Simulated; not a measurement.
Question: Name a neutral molecule of C, F, N, O, V and H with HOMO–LUMO gap (PBE0/def2-TZVPP) between 5.80 and 6.10 eV and HOMO energy (B3LYP/def2-TZVPP) between -8.50 and -8.20 eV (PBE0-D4/def2-TZVP geometry).

Answer: `[CH3][V]([NH2])(=[O])[F]` (6.06 eV, -8.25 eV). Other molecules can fit too; these were computed, each in one conformer that needn't be the lowest.

B3LYP here is the variant with VWN-RPA as its local correlation; programs differ in this.

Wall-clock time of a run on this molecule: PBE0-D4/def2-TZVP vibrational analysis, 2.7 min. It ran on 4 threads of Arm Neoverse V1. Shared host; development build.
